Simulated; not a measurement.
The numbers below are computed, except where a source is named.
Task: These are the eigenvalues of the occupied orbitals of an atom or ion with whole-number occupations (hartree). Code: a radial shooting solver on a logarithmic mesh with Libxc functionals. Model: scalar-relativistic Kohn-Sham, LDA (Slater exchange, Perdew-Wang correlation), spin-polarised, spherical densities, point nucleus.

orbital  eigenvalue
1s down   -5527.689
1s up     -5527.689
2s up     -1078.426
2s down   -1078.425
2p up     -856.2401
2p down   -856.2393
3s up     -282.1564
3s down   -282.1444
3p up     -221.9932
3p down   -221.9804
3d up     -178.5499
3d down   -178.5394
4s up     -77.25240
4s down   -77.24352
4p up     -57.72385
4p down   -57.71561
4d up     -41.18032
4d down   -41.17122
4f up     -24.65583
4f down   -24.64329
5s up     -19.31793
5s down   -19.28257
5p up     -12.99802
5p down   -12.95512
5d up      -7.25827
5d down    -7.21113
6s up      -4.10786
6s down    -4.07054
6p up      -2.58265
6p down    -2.55676
5f up      -2.01405
5f down    -1.96979

Which element is it, and in what charge state? The configuration may be excited. Open shells, if any, are filled with parallel spins first.

Result: Z = 102, nobelium, charge +4: No4+ in [Rn] 5f12. The list shows which subshells hold electrons but not how many an open one holds; the 1s level, -5527.7 hartree, gives Z - s = 105.1 by -(Z - s)^2/2, which with screening and relativity narrows Z to a few neighbours, and the depths of the outer levels then fix element, charge and occupations together.

The calculation behind this took 0.32 s of wall time on one thread (processor not recorded).
